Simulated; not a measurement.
A set of 12 reactions (redistribution), with CCSD(T)/CBS values in kJ/mol:

| reaction | ΔE |
| --- | --- |
| `C[SiH](Cl)S[SiH2]Cl` + `C[SiH2][SiH](C)F` → `C[SiH](F)[SiH2]Cl` + `C[SiH2]S[SiH](C)Cl` | -2.9 |
| `C[SiH2][SiH]1C=N1` + `[NH2][GeH2][F]` → `C[SiH2][GeH2][F]` + `N[SiH]1C=N1` | -43.1 |
| `N[Si](O)(Cl)Br` + `NB[SiH2]Cl` → `N[Si](N)(O)Cl` + `Cl[SiH2]BBr` | 76.2 |
| `O[SiH](O)S` + `C[O][Ge]([OH])([F])[Cl]` → `CO[SiH](O)S` + `[OH][Ge]([OH])([F])[Cl]` | 0.7 |
| `C[O][Ga]([OH])[SH]` + `NB(Br)Br` → `[OH][Ga]([SH])[Br]` + `COB(N)Br` | -116.4 |
| `ClB1CS1` + `[CH3][GaH][GeH2][F]` → `[CH3][GaH][B]1CS1` + `[F][GeH2][Cl]` | 18.0 |
| `[CH3][GeH]([NH2])[F]` + `[F][Sn]([F])([F])[SH]` → `[CH3][Ge]([NH2])([F])[SH]` + `[F][SnH]([F])[F]` | 7.8 |
| `CCO[SiH2]OC` + `[NH2][Al]([F])[SH]` → `CCO[SiH2]N` + `C[O][Al]([F])[SH]` | 6.9 |
| `FB(Cl)Br` + `N[Si]O` → `NB(F)Cl` + `O[Si]Br` | -94.1 |
| `OBC[SiH3]` + `COC[SeH]` → `COBO` + `[SiH3]CC[SeH]` | -145.0 |
| `C[Se][SiH3]` + `[Cl][GaH2]` → `[SiH3]Cl` + `C[Se][GaH2]` | -19.1 |
| `[CH3][Ge]([SH])([Cl])[Cl]` + `[SH][Sn][Cl]` → `[SH][Ge]([Cl])([Cl])[Cl]` + `[CH3][Sn][SH]` | 102.1 |

Program: an electronic-structure code. Geometries: PBE0-D4/def2-TZVP. ΔE: electronic, gas phase. CCSD(T)/CBS is the MP2 limit (def2-TZVPP, def2-QZVPP) plus CCSD(T) − MP2 in def2-TZVPP, frozen cores. This one scheme is used for every species. DFT in def2-TZVPP. B3LYP here is the variant with VWN-RPA as its local correlation; programs differ in this. Elements past krypton have def2 core potentials. For Br, Ga, Ge, Se, Sn outer-core shells are correlated without core-valence functions, which leaves a few kJ/mol of doubt a bond. Scalar relativity is left out up to krypton. Each species was taken in one conformer, which may not be the lowest.

Problem. Give the mean, mean absolute and largest difference (level minus CCSD(T)/CBS, kJ/mol) for: PBE-D4, r2SCAN-D4, PBE0-D4, B3LYP-D4, ωB97M-V, B2PLYP, r2SCAN, PBE0, HF/def2-TZVPP, MP2/def2-TZVPP, SCS-MP2/def2-TZVPP, CCSD/def2-TZVPP, HF/CBS(def2), CCSD/CBS(def2). (An estimate is asked.)

Solution. The program gave:
```json
{"level": "PBE-D4", "mean": "3.3", "mean absolute": "5.1", "largest": "13.7"}
{"level": "r2SCAN-D4", "mean": "1.0", "mean absolute": "3.3", "largest": "8.7"}
{"level": "PBE0-D4", "mean": "0.6", "mean absolute": "4.3", "largest": "8.5"}
{"level": "B3LYP-D4", "mean": "0.3", "mean absolute": "4.0", "largest": "11.4"}
{"level": "ωB97M-V", "mean": "-0.9", "mean absolute": "4.2", "largest": "-7.6"}
{"level": "B2PLYP", "mean": "0.0", "mean absolute": "2.1", "largest": "6.2"}
{"level": "r2SCAN", "mean": "1.1", "mean absolute": "3.3", "largest": "8.7"}
{"level": "PBE0", "mean": "0.7", "mean absolute": "4.3", "largest": "8.6"}
{"level": "HF/def2-TZVPP", "mean": "-6.0", "mean absolute": "7.4", "largest": "-25.9"}
{"level": "MP2/def2-TZVPP", "mean": "-0.1", "mean absolute": "2.4", "largest": "-5.3"}
{"level": "SCS-MP2/def2-TZVPP", "mean": "-0.3", "mean absolute": "2.1", "largest": "-5.3"}
{"level": "CCSD/def2-TZVPP", "mean": "-1.4", "mean absolute": "1.9", "largest": "-6.3"}
{"level": "HF/CBS(def2)", "mean": "-5.9", "mean absolute": "7.5", "largest": "-25.3"}
{"level": "CCSD/CBS(def2)", "mean": "-1.1", "mean absolute": "1.4", "largest": "-5.2"}
```

The largest T1 diagnostic in the set is 0.016, for `C[SiH2][SiH]1C=N1` (customary mark 0.02).

CCSD(T)/CBS is a level of theory with its own doubt, and the functionals carry their triple-zeta basis error, so these figures describe this set and don't rank the functionals.

Wall times of runs on species here (4 to 16 atoms): PBE-D4/def2-TZVPP single point (48 runs), 0.5 to 8.5 s each on 2 to 4 threads, plus one NVIDIA H100 GPU for 3 of the runs; B3LYP-D4/def2-TZVPP single point (48 runs), 0.8 to 13 s each on 2 to 4 threads, plus one NVIDIA H100 GPU for 3 of the runs; B97M-V/def2-TZVPP single point (34 runs), 1.6 to 22 s each on 2 to 4 threads, plus one NVIDIA H100 GPU for one of the runs; CCSD(T)/def2-QZVPP single point (5 runs), 3.1 to 24 s each on 2 to 4 threads, plus one NVIDIA H100 GPU for 3 of the runs; PBE0-D4/def2-TZVP relaxation (48 runs), 2.7 s to 2.3 min each on 2 to 4 threads, plus one NVIDIA H100 GPU for 10 of the runs; PBE0-D4/def2-TZVP vibrational analysis (34 runs), 6 s to 4 min each on 2 to 4 threads, plus one NVIDIA H100 GPU for 2 of the runs. They ran on various AMD EPYC, Arm Neoverse and Intel Xeon processors (where recorded). Some hosts and some GPUs were shared, and the program was a development build.
